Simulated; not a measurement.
Consider the ligand exchange at a B–C bond: `ClBC[O][GeH3]` + `OC(F)(F)F` → `FC(F)(F)OBCl` + `C[O][GeH3]`.

Computed with an electronic-structure code on PBE0-D4/def2-TZVP structures; ΔE is electronic, products minus reactants. CBS: MP2 limit from def2 TZ/QZ plus the TZ coupled-cluster correction, frozen cores. Functionals use def2-TZVPP. For Ge outer-core shells are correlated without core-valence functions, which leaves a few kJ/mol of doubt a bond. Scalar relativity is left out up to krypton. Each species was taken in one conformer, which may not be the lowest.

| level | ΔE (kcal/mol) |
| --- | --- |
| PBE-D4 | -26.3 |
| CCSD/def2-TZVPP | -28.5 |

(1) What does CCSD(T)/CBS give? (Best estimate.)

Largest T1 diagnostic among the species: 0.012.

Results:

(1) The calculation gave: -27.9 kcal/mol. The listed levels differ from it by 1.6, -0.6 kcal/mol.

In def2-TZVPP, CCSD(T) changes the Hartree–Fock value by +2.4 kcal/mol (the triples alone add +0.2 kcal/mol) and MP2 changes it by +2.4 kcal/mol.

CCSD(T)/CBS has its own doubt, a few kJ/mol and more with outer-core shells, so smaller differences from it don't rank the levels.

Wall times of runs on species here (6 to 11 atoms): PBE-D4/def2-TZVPP single point (4 runs), 1.4 to 3.2 s each on 2 to 4 threads; PBE0-D4/def2-TZVP vibrational analysis (2 runs), 60 to 64 s each on 2 threads. They ran on AMD EPYC 7R13 or Intel Xeon at 2.6 GHz (where recorded). Some hosts were shared, and the program was a development build.
